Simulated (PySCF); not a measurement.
C4H9O (SMILES C[CH]CCO), doublet, geometry from GFN2-xTB, with bond 14-5 at 1.3 times its length. Base run: B3LYP/STO-3G run with PySCF.

Here is a job for PySCF.
```python
from pyscf import gto, scf, dft

mol = gto.Mole()
mol.atom = '''
    C     2.288112    0.286162   -0.315588
    C     1.271905   -0.394603    0.514322
    C    -0.077106   -0.697781    0.000756
    C    -1.059916    0.487613    0.198677
    O    -2.369130    0.175086   -0.200835
    H     2.127528    0.087321   -1.374069
    H     2.260066    1.375107   -0.175217
    H     3.293494   -0.036049   -0.042257
    H     1.442079   -0.460038    1.575602
    H    -0.035403   -0.923344   -1.070012
    H    -0.505260   -1.557613    0.523084
    H    -0.682716    1.363778   -0.347270
    H    -1.125671    0.738554    1.259092
    H    -2.356032   -0.152300   -1.410408
'''
mol.basis = 'sto-3g'
mol.charge = 0
mol.spin = 1
mol.verbose = 4
mol.build()

mf = dft.UKS(mol)
mf.xc = 'b3lyp'
mf.kernel()
```

Each row names what was changed in the base input (with any setting that the change needs).

```tsv
change	ΔE vs base (mEh)	SCF cycles	<S^2>
base	0.000	11	0.754
init_guess = mod_huckel	0.000	21	0.754
diis = off; damp = 0.3 (with mf.diis_start_cycle = 200; with mf.max_cycle = 150)	0.000	24	0.754
init_guess = huckel	0.000	24	0.754
conv_tol = 1e-12	0.000	15	0.754
diis = off; damp = 0.6 (with mf.diis_start_cycle = 200; with mf.max_cycle = 150)	0.000	25	0.754
init_guess = 1e	0.000	27	0.754
conv_tol = 1e-11	0.000	14	0.754
init_guess = atom	0.000	10	0.754
level_shift = 0.3 (with mf.max_cycle = 100)	0.000	16	0.754
diis_space = 4	0.000	11	0.754
damp = 0.5; diis_start_cycle = 5	0.000	11	0.754
solver = newton	0.000	-	0.754
```

Open shells are given as the SCF converged; they aren't shown to be the lowest states, and a large step between rows can be another state.
